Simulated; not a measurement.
Species: the titanium ion Ti3+. Configuration: [Ar] 3d1.

All-electron calculation, Dirac Kohn-Sham, LDA (Slater exchange, Perdew-Wang correlation), spin-unpolarised, spherical densities, point nucleus; open shells fill j = l - 1/2 first. Program: a radial shooting solver on a logarithmic mesh with Libxc functionals.

Energy parts (Ry):
total: -1699.90337
kinetic: 1715.67963
electron-nucleus: -4001.59525
Hartree: 664.40941
exchange-correlation: -78.39716

Orbitals (lengths in bohr, moments of r in powers of bohr; r(max) is where P^2 peaks; r(90%) holds 90 % of the orbital's charge):
| orbital | occ. | eigenvalue (Ry) | r(90%) | <r> | r(max) |
|---|---|---|---|---|---|
| 1s1/2 | 2 | -359.3228 | 0.125 | 0.06973 | 0.04564 |
| 2s1/2 | 2 | -41.85142 | 0.506 | 0.3257 | 0.2696 |
| 2p1/2 | 2 | -35.40574 | 0.475 | 0.2885 | 0.2180 |
| 2p3/2 | 4 | -34.98279 | 0.479 | 0.2912 | 0.2202 |
| 3s1/2 | 2 | -6.96247 | 1.48 | 0.9942 | 0.8649 |
| 3p1/2 | 2 | -5.24597 | 1.61 | 1.052 | 0.8880 |
| 3p3/2 | 4 | -5.19455 | 1.62 | 1.060 | 0.8943 |
| 3d3/2 | 1 | -2.57023 | 2.07 | 1.256 | 0.9175 |
| 3d5/2 | 0 | -2.56550 | 2.08 | 1.258 | 0.9193 |

The highest occupied level is 3d3/2 at -34.970 eV. For comparison, the ionisation energy in NIST's Atomic Spectra Database is 43.267 eV (measured). In exact Kohn-Sham theory the highest level is minus the ionisation energy, but local and semilocal functionals leave it too shallow, through self-interaction and a potential that decays too fast; potentials with the right tail come closer.

Run on one thread of a shared host, so times are rough (Arm Neoverse N1): 0.11 s of CPU time, 0.11 s wall, 14 iterations on 2476 mesh points.

Beside tabulated values, note that spin-unpolarised runs miss the spin-polarisation part of the exchange energy of open shells.
